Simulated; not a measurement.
Values are calculated unless marked as measured or tabulated.
The hassium ion Hs4+, 104 electrons, occupied as [Rn] 5f14 6d4 (the NIST ground configuration).

Code: a radial shooting solver on a logarithmic mesh with Libxc functionals. Model: Dirac Kohn-Sham, Slater X-alpha with alpha = 0.667, spin-unpolarised, spherical densities, finite nucleus; open shells fill j = l - 1/2 first; Fermi nuclear charge, rms radius 5.97 fm (estimated from 0.836 A^(1/3) + 0.57 fm).

Energy parts (Ry):
| part | energy |
|---|---|
| total | -85652.0356 |
| kinetic | 117562.9295 |
| electron-nucleus | -232610.6768 |
| Hartree | 30634.2361 |
| exchange | -1238.5244 |

Orbitals (lengths in bohr, moments of r in powers of bohr; <r^-3> diverges for s and p1/2; r(max) is where P^2 peaks; r(90%) holds 90 % of the orbital's charge):
orbital  occ.  eigenvalue (Ry)    r(max)  <r^-3>  r(90%)      <r>
1s1/2       2        -12743.92  0.005816       -  0.0199  0.01053
2s1/2       2        -2545.907   0.03717       -  0.0695  0.04322
2p1/2       2        -2476.897   0.02482       -  0.0590  0.03388
2p3/2       4        -1828.468   0.03612   64320  0.0759  0.04655
3s1/2       2        -676.6688    0.1064       -   0.169   0.1139
3p1/2       2        -643.1754   0.09712       -   0.161   0.1057
3p3/2       4        -487.7463    0.1191   17160   0.193   0.1283
3d3/2       4        -434.8983   0.09030    3104   0.171   0.1095
3d5/2       6        -407.1034   0.09580    2132   0.179   0.1158
4s1/2       2        -190.7879    0.2357       -   0.351   0.2448
4p1/2       2        -174.6099    0.2300       -   0.349   0.2405
4p3/2       4        -130.9821    0.2708    4935   0.407   0.2824
4d3/2       4        -105.5982    0.2568   867.3   0.405   0.2743
4d5/2       6        -98.28121    0.2675   575.2   0.421   0.2857
4f5/2       6        -64.85861    0.2197   154.5   0.405   0.2656
4f7/2       8        -62.73963    0.2243   140.9   0.413   0.2709
5s1/2       2        -49.49789    0.4719       -   0.687   0.4880
5p1/2       2        -42.42205    0.4775       -   0.706   0.4976
5p3/2       4        -30.26186    0.5557    1366   0.826   0.5824
5d3/2       4        -19.92261    0.5784   213.1   0.900   0.6224
5d5/2       6        -18.16875    0.6014   138.0   0.938   0.6492
6s1/2       2        -10.59191    0.9558       -    1.45    1.027
6p1/2       2         -8.20302     1.012       -    1.58    1.108
5f5/2       6         -6.24515    0.6647   25.15    1.21   0.7922
6p3/2       4         -5.91925     1.213   240.6    1.92    1.343
5f7/2       8         -5.91368    0.6785   22.41    1.24   0.8126
6d3/2       4         -3.23345     1.487   23.74    2.54    1.730
6d5/2       0         -3.04293     1.566   14.85    2.67    1.820

The highest occupied level is 6d3/2 at -43.993 eV. The density falls to 0.001 e/bohr^3 at r = 3.39 bohr. The electron density at the nucleus is 2.448e+07 e/bohr^3. For comparison, the ionisation energy in NIST's Atomic Spectra Database is 51.2 eV (semi-empirical). In exact Kohn-Sham theory the highest level is minus the ionisation energy, but local and semilocal functionals leave it too shallow, through self-interaction and a potential that decays too fast; potentials with the right tail come closer. Summed over all electrons, <r^2> = 47.60 bohr^2, which gives a Langevin (diamagnetic) susceptibility term of -37.7 x 10^-6 cm^3/mol.

Beside tabulated values, note that spin-unpolarised runs miss the spin-polarisation part of the exchange energy of open shells.

Run time: the run behind this took 0.27 s of wall time on one thread (processor not recorded).
